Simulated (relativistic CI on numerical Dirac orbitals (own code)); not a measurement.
## Energy levels of Og¹⁷⁺

These numbers are calculated, not measured: Dirac-Coulomb-Breit CI, KLI orbitals optimised for each configuration, model QED, unscaled Slater integrals (own radial code, finite nucleus).

Configuration list (outside the closed core [Xe] 4f14 5d10): 5f14.6s2.6p6.6d, 5f14.6s2.6p6.7s, 5f14.6s2.6p6.6f, 5f14.6s2.6p5.6d2, 5f14.6s2.6p6.5g, 5f14.6s2.6p6.7p, 5f14.6s2.6p6.6g, 5f14.6s2.6p5.6d.6f, 5f14.6s2.6p6.7d, 5f14.6s.6p6.6d2, 5f13.6s2.6p6.6d.5g, 5f14.6s2.6p6.8s, 5f14.6s2.6p5.6d.7s, 5f13.6s2.6p6.6d2, 5f14.6s2.6p5.6d.6g, 5f14.6s2.6p6.8p, 5f14.6s2.6p6.7f, 5f14.6s2.6p5.6d.5g, 5f14.6s.6p6.6d.6f, 5f14.6s2.6p5.6d.7p, 5f13.6s2.6p6.6d.7s, 5f14.6s2.6p6.9s, 5f14.6p6.6d3, 5f14.6p5.6d4. Double excitations out of closed p, d and f shells are left out; levels of such configurations are missing from the list, as are those of other unlisted configurations, and high levels can miss mixing partners. These lack a partner that the ground configuration has and come out too high: 5f14.6s2.6p5.6d.6f, 5f13.6s2.6p6.6d.5g, 5f14.6s2.6p5.6d.7s, 5f13.6s2.6p6.6d2, 5f14.6s2.6p5.6d.6g.

The lowest level is 5f14.6s2.6p6.6d 2D_3/2, with 100 % of that term; Hund's rules for 5f14.6s2.6p6.6d give 2D with J = 3/2, in agreement.

```
No.    Configuration  Term     J  E (cm⁻¹)    %  Landé g  Lifetime (s)
  1  5f14.6s2.6p6.6d    2D   3/2         0  100    0.797              
  2  5f14.6s2.6p6.6d    2D   5/2     79636  100    1.200      1.83e-04
  3  5f14.6s2.6p6.7s    2S   1/2    349775   99    2.000      1.67e-06
  4  5f14.6s2.6p6.7p   2P°   1/2    519407   79    0.581      2.00e-11
  5      6p5.6d2(3F)   4D°   3/2    527889   42    0.987      1.63e-09
  6      6p5.6d2(3F)   4D°   1/2    532386   72    0.207      4.25e-11
  7      6p5.6d2(3F)   4F°   5/2    540256   36    1.026      5.15e-10
  8      6p5.6d2(3F)   2G°   7/2    547207   33    1.027      4.63e-09
  9      6p5.6d2(1S)   2P°   3/2    572862   28    1.356      4.27e-09
 10      6p5.6d2(3F)   4D°   5/2    597794   46    1.300      2.95e-07
 11      6p5.6d2(3F)   4G°   9/2    610050   69    1.180      2.09e-04
 12      6p5.6d2(3P)   4D°   7/2    610589   39    1.272      1.01e-09
 13      6p5.6d2(3F)   4D°   3/2    617895   42    1.087      2.04e-10
 14      6p5.6d2(3F)   2F°   5/2    619049   38    1.200      5.26e-10
 15      6p5.6d2(1G)   2H°  11/2    624074   63    1.157      2.32e-02
 16      6p5.6d2(3F)   2G°   7/2    627251   46    1.062      4.61e-09
 17      6p5.6d2(3P)   2S°   1/2    634854   32    1.613      2.56e-08
 18  5f14.6s2.6p6.5g    2G   7/2    639008  100    0.887      3.88e-07
 19      6p5.6d2(1G)   2F°   7/2    642093   34    1.160      2.62e-08
 20      6p5.6d2(3P)   2D°   5/2    643285   37    1.180      2.43e-10
 21  5f14.6s2.6p6.5g    2G   9/2    644808  100    1.110      4.58e-07
 22      6p5.6d2(3P)   2D°   3/2    648823   33    1.406      4.63e-09
 23      6p5.6d2(1G)   2G°   9/2    652099   61    1.121      7.83e-04
 24      6p5.6d2(1G)   2F°   5/2    655179   44    0.927      4.77e-11
 25      6p5.6d2(3F)   2D°   3/2    684938   48    0.868      3.17e-12
 26  5f14.6s2.6p6.6f   2F°   7/2    688781   40    1.199      3.93e-10
 27      6p5.6d2(3F)   4G°  11/2    690177   63    1.205      2.46e-05
 28      6p5.6d2(1D)   2D°   5/2    697376   54    1.215      3.48e-09
 29      6p5.6d2(1D)   2P°   1/2    705104   75    0.738      2.86e-12
 30      6p5.6d2(1G)   2G°   9/2    706774   47    1.183      1.70e-05
```

Energies count from the lowest computed level; ° marks odd parity; lifetimes are radiative, by E1, M1, E2, M2, E3 decay to levels of this space only. Percentages are summed over parent terms; the parents shown are those of the largest component, closed shells are left out there.

The mean weight of the leading LS term, summed over parents, in these 30 levels is 57 %, and that of the leading jj configuration (from the same eigenvectors) 92 %, so jj coupling describes them better and the LS labels are nominal.

At this charge energies of transitions that change n are usually good to better than 1 %, and those within a shell (Δn = 0) to a few per cent.

LS names give the leading component of a level, which can be under half, so a name can repeat, a term be missing and a line seem to break the LS rules.

Cost: the run behind this took 3.8 s of wall time on one thread of Arm Neoverse V1. The host was shared, so the time is rough.
